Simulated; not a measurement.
Species: Bk+. Configuration: [Rn] 5f9 7s1.

All-electron calculation, Dirac Kohn-Sham, BLYP, spin-unpolarised, spherical densities, point nucleus; open shells are shared between the two j in proportion to 2j + 1. Program: a radial shooting solver on a logarithmic mesh with Libxc functionals.

Energy parts (eV):
| part | energy |
|---|---|
| total | -877030.91 |
| kinetic | 1112364.99 |
| electron-nucleus | -2298830.46 |
| Hartree | 323870.00 |
| exchange-correlation | -14435.44 |

Orbitals (lengths in bohr, moments of r in powers of bohr):
| orbital | occ. | eigenvalue (eV) | <r^4> | <r> | <r^2> | small-component weight |
|---|---|---|---|---|---|---|
| 1s1/2 | 2 | -132026.8 | 1.462e-07 | 0.01257 | 0.0002239 | 1.45e-01 |
| 2s1/2 | 2 | -25168.36 | 0.00001930 | 0.05193 | 0.003270 | 3.45e-02 |
| 2p1/2 | 2 | -24298.82 | 0.00001088 | 0.04175 | 0.002228 | 3.46e-02 |
| 2p3/2 | 4 | -19295.08 | 0.00002260 | 0.05270 | 0.003388 | 2.86e-02 |
| 3s1/2 | 2 | -6462.748 | 0.0006859 | 0.1356 | 0.02122 | 1.19e-02 |
| 3p1/2 | 2 | -6069.581 | 0.0005768 | 0.1270 | 0.01897 | 1.19e-02 |
| 3p3/2 | 4 | -4900.451 | 0.0009810 | 0.1467 | 0.02503 | 1.01e-02 |
| 3d3/2 | 4 | -4295.357 | 0.0006120 | 0.1260 | 0.01865 | 9.99e-03 |
| 3d5/2 | 6 | -4065.987 | 0.0007097 | 0.1317 | 0.02024 | 9.56e-03 |
| 4s1/2 | 2 | -1700.238 | 0.01356 | 0.2933 | 0.09731 | 4.42e-03 |
| 4p1/2 | 2 | -1520.781 | 0.01364 | 0.2909 | 0.09648 | 4.31e-03 |
| 4p3/2 | 4 | -1207.865 | 0.02192 | 0.3288 | 0.1228 | 3.62e-03 |
| 4d3/2 | 4 | -927.7031 | 0.02228 | 0.3234 | 0.1205 | 3.41e-03 |
| 4d5/2 | 6 | -871.3638 | 0.02530 | 0.3344 | 0.1286 | 3.25e-03 |
| 4f5/2 | 6 | -502.2958 | 0.02462 | 0.3190 | 0.1186 | 2.91e-03 |
| 4f7/2 | 8 | -486.9682 | 0.02616 | 0.3243 | 0.1224 | 2.84e-03 |
| 5s1/2 | 2 | -390.1038 | 0.2286 | 0.6012 | 0.4043 | 1.50e-03 |
| 5p1/2 | 2 | -317.7793 | 0.2683 | 0.6217 | 0.4343 | 1.39e-03 |
| 5p3/2 | 4 | -238.9797 | 0.4371 | 0.7022 | 0.5536 | 1.14e-03 |
| 5d3/2 | 4 | -134.0626 | 0.6985 | 0.7742 | 0.6810 | 9.32e-04 |
| 5d5/2 | 6 | -122.3591 | 0.8076 | 0.8022 | 0.7312 | 8.76e-04 |
| 5f5/2 | 3.85714 | -10.5848 | 8.558 | 1.220 | 1.868 | 4.28e-04 |
| 5f7/2 | 5.14286 | -9.1276 | 10.89 | 1.271 | 2.052 | 4.03e-04 |
| 6s1/2 | 2 | -60.5432 | 5.690 | 1.331 | 1.982 | 3.59e-04 |
| 6p1/2 | 2 | -39.4629 | 9.475 | 1.491 | 2.506 | 2.84e-04 |
| 6p3/2 | 4 | -27.3279 | 19.09 | 1.765 | 3.522 | 2.00e-04 |
| 6d3/2 | 0 | -6.9068 | 198.8 | 2.950 | 10.33 | 6.70e-05 |
| 6d5/2 | 0 | -6.3370 | 255.9 | 3.147 | 11.74 | 5.77e-05 |
| 7s1/2 | 1 | -9.3172 | 324.4 | 3.620 | 14.71 | 4.48e-05 |
| 7p1/2 | 0 | -5.9305 | 803.1 | 4.511 | 22.93 | 2.81e-05 |
| 7p3/2 | 0 | -4.8998 | 1402 | 5.213 | 30.54 | 2.20e-05 |

The highest occupied level is 5f7/2 at -9.128 eV. Summed over all electrons, <r^2> = 70.76 bohr^2, which gives a Langevin (diamagnetic) susceptibility term of -56 x 10^-6 cm^3/mol. The density falls to 0.001 e/bohr^3 at r = 4.47 bohr. For comparison, the ionisation energy in NIST's Atomic Spectra Database is 11.9 eV (semi-empirical). In exact Kohn-Sham theory the highest level is minus the ionisation energy, but local and semilocal functionals leave it too shallow, through self-interaction and a potential that decays too fast; potentials with the right tail come closer.

Beside tabulated values, note that spin-unpolarised runs miss the spin-polarisation part of the exchange energy of open shells.

The run behind this needed 0.26 s of wall time on one thread (processor not recorded).
